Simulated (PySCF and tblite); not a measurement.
Values are calculated unless marked as measured or tabulated.
3 regioisomers of C₆H₁₂O:

```tsv
isomer	SMILES
A	[CH3:1][C@@H:2]1[CH2:3][CH2:4][CH2:5][CH2:6][O:7]1
B	[CH3:1][CH:2]1[CH2:3][CH2:4][O:5][CH2:6][CH2:7]1
C	[CH3:1][C@@H:2]1[CH2:3][CH2:4][CH2:5][O:6][CH2:7]1
```

Protocol: conformer search, at most 5 conformers an isomer, GFN2-xTB geometries, energies PBE0/def2-SVP (IEF-PCM, tetrahydrofuran) (D3(BJ) added where defined), weights at 298.15 K with GFN2-xTB thermal terms. Programs: PySCF with density fitting and tblite.

(1) Rank the isomers by free energy at 298.15 K.

## Answers

(1) 
```tsv
isomer	ΔG (kcal/mol)	ΔE, lowest conformer	conformers	largest weight %	rms dipole (D)
A	0.0	0.0	2	99	1.67
B	2.2	2.0	2	96	1.76
C	2.3	2.1	2	87	1.73
```

ΔG is for one enantiomer.

Run time: the run behind this (19 atoms in its input) took 4.7 min (wall time) on one thread of Arm Neoverse V1, with a peak memory of 1 GiB. The host was shared with other jobs, which can slow a run.
